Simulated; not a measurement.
C$_{4}$H$_{14}$Al$_{2}$, singlet, geometry from GFN2-xTB (such geometries of metal compounds can be far from the true shape); PBE/6-31G run with an electronic-structure code.

Starting point, a job that works:

The input:
Input:
```yaml
crystal:
  periodic: [false, false, false]
  atoms:
    - {symbol: Al, position_ang: [1.36068379, -0.00874425, 0.08239344]}
    - {symbol: Al, position_ang: [-1.36167762, 0.00791567, -0.08425422]}
    - {symbol: H, position_ang: [0.00661748, 1.18780302, -0.00765991]}
    - {symbol: C, position_ang: [2.19472768, -0.02086470, 1.88365853]}
    - {symbol: H, position_ang: [1.90189814, -0.90029766, 2.46978552]}
    - {symbol: H, position_ang: [1.91019012, 0.85382829, 2.48063812]}
    - {symbol: H, position_ang: [3.28987636, -0.02567624, 1.83810465]}
    - {symbol: C, position_ang: [2.12419662, -0.00330748, -1.74790725]}
    - {symbol: H, position_ang: [2.73829243, -0.87229556, -2.00601736]}
    - {symbol: H, position_ang: [2.71856573, 0.88111670, -2.00052324]}
    - {symbol: H, position_ang: [1.26849300, -0.01021766, -2.43879073]}
    - {symbol: H, position_ang: [-0.00718686, -1.18830093, 0.00122638]}
    - {symbol: C, position_ang: [-2.11584703, 0.03358452, 1.74970375]}
    - {symbol: H, position_ang: [-2.73232241, -0.83057098, 2.01819569]}
    - {symbol: H, position_ang: [-2.70440477, 0.92264563, 1.99943210]}
    - {symbol: H, position_ang: [-1.25575621, 0.02762513, 2.43519371]}
    - {symbol: C, position_ang: [-2.20209636, -0.00871587, -1.88245068]}
    - {symbol: H, position_ang: [-1.93195572, -0.90282293, -2.45716230]}
    - {symbol: H, position_ang: [-1.89838133, 0.85062038, -2.49214396]}
    - {symbol: H, position_ang: [-3.29689191, 0.01313537, -1.83411484]}
basis:
  gaussian:
    orbitals: 6-31G
hamiltonian:
  xc: pbe
```

It converges to -645.12686 Eh.

Edit:
```diff
   xc: pbe
+scf: {max_iter: 200}
```

Problem. Predict the outcome of the edited job.

Solution. A plane-wave key was typed in a Gaussian-basis run. The program stops before any SCF cycle: `Error: invalid value for 'basis.gaussian': such a run doesn't read scf.max_iter; remove what it names`.

Edit:
```diff
   atoms:
-    - {symbol: Al, position_ang: [1.36068379, -0.00874425, 0.08239344]}
+    - {symbol: Al, position: [1.36068379, -0.00874425, 0.08239344]}
```

Problem. What does the program do after this edit?

Solution. position was typed without its unit. The program stops before any SCF cycle: `Error: invalid value for 'crystal.atoms': an atom of a molecule in open space has symbol and position_ang alone`.

Edit:
```diff
   xc: pbe
+total_charge: 0.5
```

Problem. Predict the outcome of the edited job.

Solution. The charge isn't a whole number. The program stops before any SCF cycle: `Error: invalid value for 'total_charge': a molecule in open space takes a whole number`.

Edit:
Input:
```diff
   gaussian:
-    orbitals: 6-31G
+  orbitals: 6-31G
 hamiltonian:
```

Problem. What happens when this is run?

Solution. The block under gaussian lost its indent. The program stops before any SCF cycle: `Error: YAML parse error: error: line 25 column 11: 'gaussian:' is empty; name the basis at 'orbitals', or remove the key`.

Edit:
```diff
   xc: pbe
+magnetization: {spin_polarized: true, initial_magnetization: 1}
```

Problem. What does the program do after this edit?

Solution. initial_magnetization was given the multiplicity, not the unpaired electrons. The program stops before any SCF cycle: `Error: a molecule whose nuclei and cores have a total charge of 64 cannot have a net charge of 0 together with 1 unpaired electrons`.
